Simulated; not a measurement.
Reactions of `CC[CH2][ZnH]`.

Calculated with an electronic-structure code (gas phase, PBE0-D4/def2-TZVP geometries, no zero-point term in ΔE). CCSD(T)/CBS adds triple-zeta CCSD(T) − MP2 to the extrapolated MP2 energy (def2 sets, frozen cores). This one scheme is used for every species. Functionals use def2-TZVPP. For As, Ga outer-core shells are correlated without core-valence functions, which leaves a few kJ/mol of doubt a bond. Scalar relativity is left out up to krypton. One conformer a species, not always the lowest.

```csv
reaction,HF/CBS(def2) (kJ/mol),B2PLYP (kJ/mol),CCSD(T)/CBS(def2) (kJ/mol)
`CC[CH2][ZnH]` + `[F][GaH2]` → `[F][GaH][ZnH]` + propane,-98,-81,-79
`CC[CH2][ZnH]` + NH₃ → `N[CH2][ZnH]` + ethane,36,44,51
`CC[CH2][ZnH]` + `CO[SiH](N)F` → `CN[SiH](F)OC` + `C[CH2][ZnH]`,38,40,44
`CC[CH2][ZnH]` + `C[SiH2]O` → `C[SiH2][O][ZnH]` + propane,-135,-112,-109
`CC[CH2][ZnH]` + HCl → `CCCCl` + `[ZnH2]`,8,26,31
`CC[CH2][ZnH]` + CH₃SH → `CS[CH2][ZnH]` + ethane,-7,-10,-10
`CC[CH2][ZnH]` + `C=C=C` → `C=C=[CH][ZnH]` + propane,-55,-47,-42
`CC[CH2][ZnH]` + `B[SiH2]O` → `O[SiH2][BH][ZnH]` + propane,-33,-26,-26
`CC[CH2][ZnH]` + `[SiH3][AsH2]` → `CC[AsH][SiH3]` + `[CH3][ZnH]`,-19,-24,-24
`CC[CH2][ZnH]` + `OCF` → `CCCOCF` + `[ZnH2]`,24,43,48
```

Largest T1 diagnostic: 0.016, for `[ZnH2]`.

Wall-clock times of runs on species here: PBE0-D4/def2-TZVP vibrational analysis (22 runs), 1.5 s to 3.4 min each. They ran on 2 to 4 threads of various AMD EPYC, Arm Neoverse and Intel Xeon processors (where recorded), plus one NVIDIA H100 GPU for one of the runs. Some shared hosts and GPUs; development build.
